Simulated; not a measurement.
Reactions of C₅H₈N₂, SMILES `CCc1ncc[nH]1`.

Computed with an electronic-structure code on PBE0-D4/def2-TZVP structures; ΔE is electronic, products minus reactants. CBS: MP2 limit from def2 TZ/QZ plus the TZ coupled-cluster correction, frozen cores. This one scheme is used for every species, atoms too. Functionals use def2-TZVPP. No spin–orbit coupling; open shells (•) take unrestricted orbitals. Spin–orbit coupling would lower the free atoms: a little for C. Bonds to Ga are less sure, by a few kJ/mol each and by 10 to 20 or more in all where they break to atoms, as the def2 sets lack core-valence functions. Scalar relativity is left out up to krypton. Each species was taken in one conformer, which may not be the lowest.

```
                                                           reaction  CCSD(T)/CBS(def2) (kJ/mol)
                                `CCc1ncc[nH]1` → 5 C• + 8 H• + 2 N•                        6446
                 `CCc1ncc[nH]1` → `[CH2]` (triplet) + `Cc1ncc[nH]1`                           ?
                          `CCc1ncc[nH]1` + H₂ → `Cc1ncc[nH]1` + CH₄                         -68
`CCc1ncc[nH]1` + `N[SiH2][GaH2]` → `CN[SiH2][GaH2]` + `Cc1ncc[nH]1`                          38
                      `CCc1ncc[nH]1` + CH₄ → `Cc1ncc[nH]1` + ethane                           9
                    `CCc1ncc[nH]1` + `OCF` → `COCF` + `Cc1ncc[nH]1`                           ?
                        `CCc1ncc[nH]1` + H₂ → `c1c[nH]cn1` + ethane                         -39
                    `CCc1ncc[nH]1` + `NCN` → `CCNCN` + `c1c[nH]cn1`                           ?
              `CCc1ncc[nH]1` + `OB(O)O` → `CCOB(O)O` + `c1c[nH]cn1`                          63
```

Question: Fill in the missing values. (An estimate is asked.)

Answer: the program gave: `CCc1ncc[nH]1` → `[CH2]` (triplet) + `Cc1ncc[nH]1`: +435.3 kJ/mol; `CCc1ncc[nH]1` + `OCF` → `COCF` + `Cc1ncc[nH]1`: +42.4 kJ/mol; `CCc1ncc[nH]1` + `NCN` → `CCNCN` + `c1c[nH]cn1`: +45.6 kJ/mol.

Largest T1 diagnostic: 0.012, for `N[SiH2][GaH2]`.

Wall-clock times of runs on species here (2 to 15 atoms): PBE0-D4/def2-TZVPP single point (15 runs), 0.05 to 13 s each on 2 to 4 threads, plus one NVIDIA H100 GPU for 2 of the runs; PBE0-D4/def2-TZVP vibrational analysis (12 runs), 0.15 s to 3.7 min each on 2 to 4 threads, plus one NVIDIA H100 GPU for 2 of the runs. They ran on various AMD EPYC, Arm Neoverse and Intel Xeon processors (where recorded). Some hosts and some GPUs were shared with other jobs. The program was a development build.
